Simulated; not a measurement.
Values are calculated unless marked as measured or tabulated.
Orbital eigenvalues (eV) of neutral hassium, [Rn] 5f14 6d6 7s2, at several levels of relativity; Dirac values are averaged over j with weights 2j + 1. Spin-unpolarised spherical Kohn-Sham, PBE, point nucleus unless stated (finite: rms radius 5.9666 fm), a radial shooting solver on a logarithmic mesh with Libxc functionals. A level marked "c x" has the speed of light scaled by that factor and shares open shells by 2j + 1; other Dirac levels either fill j = l - 1/2 first or share by 2j + 1.

shell  non-rel.  scalar-rel., finite nucleus  Dirac, 2j+1 shares  Dirac, c x 2  change of magnitude, last against first (%)
4s      -1837.2                      -2575.4             -2573.1       -1965.8                                        +7.00
4p      -1667.5                      -1880.4             -1941.3       -1720.2                                        +3.16
4d      -1348.7                      -1344.6             -1336.6       -1348.0                                        -0.04
4f      -899.99                      -831.85             -825.17       -883.42                                        -1.84
5s      -429.04                      -637.92             -637.47       -464.85                                        +8.35
5p      -356.34                      -409.50             -426.96       -369.58                                        +3.71
5d      -225.01                      -218.30             -216.66       -223.55                                        -0.65
6s      -63.858                      -104.64             -104.68       -70.289                                       +10.07
5f      -60.484                      -42.991             -42.167       -56.219                                        -7.05
6p      -41.460                      -47.169             -50.977       -42.956                                        +3.61
6d      -8.3192                      -5.1617             -5.2174       -7.5769                                        -8.92
7s      -4.5617                      -7.6920             -7.8122       -4.9773                                        +9.11

Timing: 4 timed runs behind this needed 0.08 to 0.13 s of wall time each, on one thread (processor not recorded).
